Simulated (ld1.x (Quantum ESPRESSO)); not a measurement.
W: PAW pseudisation with PBEsol, scalar-relativistic reference atom.

tungsten (W), PAW, made with ld1.x (Quantum ESPRESSO) 7.5 (PBEsol, scalar-relativistic). Core [Kr] 4d10, reference 4f14 5s2 5p6 5d4 6s2 6p0. Waves: 5s (bound): rcut 1.35, rcutus 1.50 bohr; 6s (bound): rcut 1.35, rcutus 1.50 bohr; 5p (bound): rcut 2.00, rcutus 2.45 bohr; 6p (bound, empty): rcut 2.00, rcutus 2.45 bohr; 5d (bound): rcut 1.65, rcutus 2.10 bohr; 5d channel at 3.85 Ry: rcut 1.65, rcutus 2.10 bohr; 4f (bound): rcut 0.60, rcutus 0.80 bohr; 4f channel at 1 Ry: rcut 0.60, rcutus 0.80 bohr. Local part: all-electron potential smoothed inside 1.45 bohr (lloc = -1). Core correction: a·sin(br)/r model core, default radius (core density twice the valence density). Augmentation charge: PSQ, inside the norm-conserving radii.

Task: Does the generator finish with these settings?

Result: No. ld1.x (Quantum ESPRESSO) 7.5 stopped with "new_paw_hamiltonian: negative rho": the spherical valence density built from the smooth waves and the augmentation charge turned negative at some radius.

Run time: the run behind this lasted 0.21 s of wall time on one thread (processor not recorded).
